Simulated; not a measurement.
Name a neutral molecule of C, F, O, S, Si and H with size of the dipole moment (ωB97M-V/def2-TZVPP) between 2.05 and 2.35 D and HOMO energy (PBE0/def2-TZVPP) between -7.60 and -7.30 eV (PBE0-D4/def2-TZVP geometry).

`O[Si]1(F)CS1` (2.12 D, -7.41 eV). Other molecules can fit too; these were computed, each in one conformer that needn't be the lowest.

Wall-clock time of a run on this molecule: PBE0-D4/def2-TZVP vibrational analysis, 2.7 min. It ran on 2 threads of Arm Neoverse V2. Shared host; development build.
